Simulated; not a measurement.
Results of a calculation; reference values are marked as such.
Problem. These are the eigenvalues of the occupied orbitals of an atom or ion with whole-number occupations (eV). Code: a radial shooting solver on a logarithmic mesh with Libxc functionals. Model: Dirac Kohn-Sham, XLYP, spin-unpolarised, spherical densities, point nucleus.

orbital  eigenvalue
1s1/2     -98940.39
2s1/2     -22396.80
2p1/2     -21808.39
2p3/2     -19300.93
3s1/2     -8922.453
3p1/2     -8703.842
3p3/2     -8036.610

Which element is it, and in what charge state? The configuration may be excited. Open shells, if any, fill j = l - 1/2 first.

Solution. Z = 84, polonium, charge +68: Po68+ in [Ne] 3s2 3p4. The list shows which subshells hold electrons but not how many an open one holds; the 1s level, -3636 hartree, gives Z - s = 85.3 by -(Z - s)^2/2, which with screening and relativity narrows Z to a few neighbours, and the depths of the outer levels then fix element, charge and occupations together.

The run behind this took 0.07 s on one thread (processor not recorded).
